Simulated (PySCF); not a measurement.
def2 core potentials replace the inner electrons of Sn.

B3LYP has the VWN-RPA correlation part, as in Gaussian. Excitations are Tamm–Dancoff values on a coarser integration grid. The basis has no diffuse functions, so Rydberg states are missing or too high.

Cartesian coordinates (Å):
```xyz
53

Sn    -3.3596    -3.3647     0.2015
Sn    -1.6418    -1.6497     1.6430
Sn    -3.3506    -0.2159     3.3732
Sn    -0.1583    -3.3632     3.3256
Sn    -0.0011     0.0022    -0.0021
Sn    -1.6456     1.6523    -1.6474
Sn    -3.3649     0.2111    -3.3618
Sn    -3.3614     3.3647    -0.1998
Sn    -0.1993     3.3678    -3.3610
Sn     1.6410    -1.6495    -1.6491
Sn     0.1952    -3.3511    -3.3774
Sn     3.3225    -3.4045    -0.2112
Sn     3.3721    -0.2100    -3.3527
Sn     1.6412     1.6500     1.6493
Sn     0.1957     3.3671     3.3628
Sn     3.3505     0.2288     3.3909
Sn     3.3561     3.3696     0.2088
H     -2.4753    -4.4715    -0.7905
H     -4.4523    -2.4779    -0.8041
H     -4.2871    -4.2758     1.3473
H     -2.4629     0.7870     4.4676
H     -4.4583     0.7790     2.4929
H     -4.2611    -1.3649     4.2970
H      0.9170    -2.4802     4.3532
H      0.7675    -4.5037     2.4125
H     -1.2735    -4.2375     4.3227
H     -2.4838    -0.8009    -4.4531
H     -4.2734     1.3580    -4.2905
H     -4.4746    -0.7752    -2.4744
H     -2.4763     4.4775     0.7848
H     -4.2985     4.2699    -1.3424
H     -4.4452     2.4767     0.8146
H      0.7687     4.4925    -2.4725
H      0.8313     2.4839    -4.4327
H     -1.3420     4.2594    -4.3110
H      1.3418    -4.2778    -4.2888
H     -0.7924    -2.4627    -4.4849
H     -0.8144    -4.4458    -2.4976
H      4.2767    -2.5729     0.9676
H      4.3899    -4.1651    -1.3450
H      2.4115    -4.6371     0.5905
H      4.4502     0.8093    -2.4635
H      4.3141    -1.3558    -4.2484
H      2.4920     0.7702    -4.4737
H      1.3432     4.2934     4.2733
H     -0.8143     4.4613     2.4830
H     -0.7918     2.4806     4.4723
H      4.3681     1.3823     4.1897
H      4.3560    -0.8943     2.5429
H      2.4579    -0.6352     4.5945
H      4.2642     4.2983     1.3559
H      4.4664     2.4889    -0.7829
H      2.4695     4.4610    -0.7988
```
Charge 0, multiplicity 1.

Task: What is the computed S1 excitation (TDA), HOMO–LUMO gap, LUMO, HOMO and brightest of the four lowest singlets (TDA) (B3LYP-D3(BJ)/def2-SVP // PBE-D3(BJ)/def2-SVP in PySCF)?

Result: 
```json
{
  "S1 excitation (TDA)": "3.43 eV",
  "HOMO–LUMO gap": "3.86 eV",
  "LUMO": "-2.79 eV",
  "HOMO": "-6.66 eV",
  "brightest of the four lowest singlets (TDA)": "3.45 eV"
}
```
